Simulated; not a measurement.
The numbers below are computed, except where a source is named.
Exchange energies: the exact (Fock) value of the Kohn-Sham orbitals and density-functional approximations, as 100 (|E| - |E exact|)/|E exact|, negative where the magnitude is too small. Species: Te+ [Kr] 4d10 5s2 5p3; Al3+ [Ne]; F2+ [He] 2s2 2p3; Tl3+ [Xe] 4f14 5d10. Code: a radial shooting solver on a logarithmic mesh with Libxc functionals. Model: non-relativistic Kohn-Sham, r2SCAN, spin-polarised, spherical densities, point nucleus; meta-GGA in the generalised Kohn-Sham scheme. Every spin shell is full or empty, so the densities are truly spherical. Functionals are evaluated on that one density, not self-consistently.

functional,Te+,Al3+,F2+,Tl3+
exact (hartree),-168.624,-17.4302,-9.20203,-351.588
LDA,-4.81,-8.65,-10.29,-3.81
PBE,-0.45,-0.67,-0.90,-0.37
revPBE,-0.32,-0.14,-0.11,-0.28
RPBE,-0.26,+0.01,+0.12,-0.25
PW91,-0.03,-0.27,-0.52,+0.02
SOGGA,-2.28,-3.85,-4.53,-1.82
TPSS,-0.32,+0.26,+0.25,-0.45
SCAN,+0.15,+0.33,+0.04,+0.04
r2SCAN,-0.12,+0.12,-0.11,-0.19
Tao-Mo,-0.83,-0.06,+0.11,-0.85
TASK,-2.23,-2.49,-2.58,-1.81
MVS,+0.07,-0.11,-0.29,+0.08

Time and hardware: 4 timed runs behind this took 0.14 to 0.35 s of wall time each, on one thread (processor not recorded).
